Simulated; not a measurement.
A set of 12 reactions (redistribution), with CCSD(T)/CBS values in kJ/mol:

```json
{"reaction": "`C[O][In]([SH])[SH]` + `[NH]=[W](=[NH])([NH2])[Cl]` → `[NH2][In]([SH])[SH]` + `C[O][W](=[NH])(=[NH])[Cl]`", "ΔE": "-11.0"}
{"reaction": "`[CH3][InH][CH2]F` + `N[SiH](F)S` → `F[CH2][InH][F]` + `C[SiH](N)S`", "ΔE": "53.4"}
{"reaction": "`B[SiH2][SiH2]CF` + `F[SiH2][SiH3]` → `B[SiH2][SiH3]` + `FC[SiH2][SiH2]F`", "ΔE": "11.6"}
{"reaction": "`C[O][In]([SH])[SH]` + `[CH3][In]([NH2])[Cl]` → `[SH][In]([SH])[Cl]` + `C[O][In]([CH3])[NH2]`", "ΔE": "8.2"}
{"reaction": "`[NH2][Zr]([F])([F])[F]` + `C[N](C)[Ga]([Br])[Br]` → `C[N](C)[Zr]([F])([F])[F]` + `[NH2][Ga]([Br])[Br]`", "ΔE": "-2.0"}
{"reaction": "`OC1COB1F` + `BC[SiH](C)F` → `BB1OCC1O` + `C[SiH](F)CF`", "ΔE": "304.0"}
{"reaction": "`O[SiH2][Si](O)(Cl)Cl` + `C1[O][AlH][SiH2]1` → `O[SiH2][SiH](Cl)Cl` + `[OH][Al]1[O]C[SiH2]1`", "ΔE": "-30.8"}
{"reaction": "`C[SiH2]NPS` + `CBO` → `OPS` + `CBN[SiH2]C`", "ΔE": "5.2"}
{"reaction": "`OB(F)[SiH2]S` + `C#[C][GeH2][SiH3]` → `O[B](F)[GeH2][SiH3]` + `C#C[SiH2]S`", "ΔE": "-33.6"}
{"reaction": "`C[O][AlH][S][SiH3]` + `O[SiH](F)C[SiH3]` → `[SiH3][CH2][AlH][S][SiH3]` + `CO[SiH](O)F`", "ΔE": "9.7"}
{"reaction": "`O[SiH2][TeH]` + `C[SiH]([SiH3])[SiH3]` → `[SiH3][SiH2][TeH]` + `C[SiH](O)[SiH3]`", "ΔE": "5.7"}
{"reaction": "`O[SiH2][Si](O)(Cl)Cl` + `C=C[CH2][GaH2]` → `O[SiH2][CH2][GaH2]` + `C=C[Si](O)(Cl)Cl`", "ΔE": "-85.6"}
```

Calculated with an electronic-structure code (gas phase, PBE0-D4/def2-TZVP geometries, no zero-point term in ΔE). CCSD(T)/CBS is the MP2 limit (def2-TZVPP, def2-QZVPP) plus CCSD(T) − MP2 in def2-TZVPP, frozen cores. DFT in def2-TZVPP. B3LYP here is the variant with VWN-RPA as its local correlation; programs differ in this. Elements past krypton have def2 core potentials. For Br, Ga, Ge, In, Te, W, Zr outer-core shells are correlated without core-valence functions, which leaves a few kJ/mol of doubt a bond. Scalar relativity is left out up to krypton. One conformer a species, not always the lowest. Close contacts that the SMILES don't draw, and that count in the energies: F···B 1.84 Å in `B[SiH2][SiH2]CF`; Ga···O 2.24 Å in `O[SiH2][CH2][GaH2]`.

(1) Give the mean, mean absolute and largest difference (level minus CCSD(T)/CBS, kJ/mol) for: PBE-D4, B3LYP-D4, ωB97M-V, B2PLYP, PBE, PBE0, B3LYP, HF/def2-TZVPP, SCS-MP2/def2-TZVPP, CCSD/def2-TZVPP, CCSD(T)/def2-TZVPP, HF/def2-QZVPP, SCS-MP2/def2-QZVPP, HF/CBS(def2). (Estimate.)

The largest T1 diagnostic in the set is 0.020, for `[NH]=[W](=[NH])([NH2])[Cl]` (customary mark 0.02).

CCSD(T)/CBS is a level of theory with its own doubt, and the functionals carry their triple-zeta basis error, so these figures describe this set and don't rank the functionals.

Answers

(1) Computed: 
| level | mean | mean absolute | largest |
| --- | --- | --- | --- |
| PBE-D4 | 1.1 | 5.7 | 25.2 |
| B3LYP-D4 | -0.6 | 3.2 | -9.4 |
| ωB97M-V | 0.3 | 2.2 | -8.4 |
| B2PLYP | -0.7 | 1.9 | -4.4 |
| PBE | 0.3 | 6.0 | 26.3 |
| PBE0 | 0.2 | 3.3 | 14.7 |
| B3LYP | -1.9 | 4.4 | -11.9 |
| HF/def2-TZVPP | -4.4 | 7.9 | -32.0 |
| SCS-MP2/def2-TZVPP | -0.1 | 3.2 | -7.9 |
| CCSD/def2-TZVPP | -0.4 | 3.0 | -8.1 |
| CCSD(T)/def2-TZVPP | 0.5 | 2.1 | 6.1 |
| HF/def2-QZVPP | -4.7 | 7.6 | -32.5 |
| SCS-MP2/def2-QZVPP | -0.5 | 2.2 | -5.8 |
| HF/CBS(def2) | -4.7 | 7.6 | -32.5 |

Wall-clock times of runs on species here (6 to 15 atoms): PBE-D4/def2-TZVPP single point (46 runs), 1.3 to 11 s each on 2 to 4 threads, plus one NVIDIA H100 GPU for 6 of the runs; B3LYP-D4/def2-TZVPP single point (46 runs), 1.6 to 29 s each on 2 to 4 threads, plus one NVIDIA H100 GPU for 6 of the runs; B97M-V/def2-TZVPP single point (32 runs), 3.4 to 18 s each on 2 to 4 threads, plus one NVIDIA H100 GPU for 5 of the runs; wB97M-V/def2-TZVPP single point (46 runs), 3.3 to 24 s each on 2 to 4 threads, plus one NVIDIA H100 GPU for 6 of the runs; PBE0-D4/def2-TZVP relaxation (46 runs), 8.5 s to 12 min each on 2 to 4 threads, plus one NVIDIA H100 GPU for 7 of the runs; PBE0-D4/def2-TZVP vibrational analysis (31 runs), 39 s to 5.4 min each on 2 to 4 threads, plus one NVIDIA H100 GPU for 5 of the runs. They ran on various AMD EPYC, Arm Neoverse and Intel Xeon processors (where recorded). Some hosts and some GPUs were shared, so the times are rough. The program was a development build.
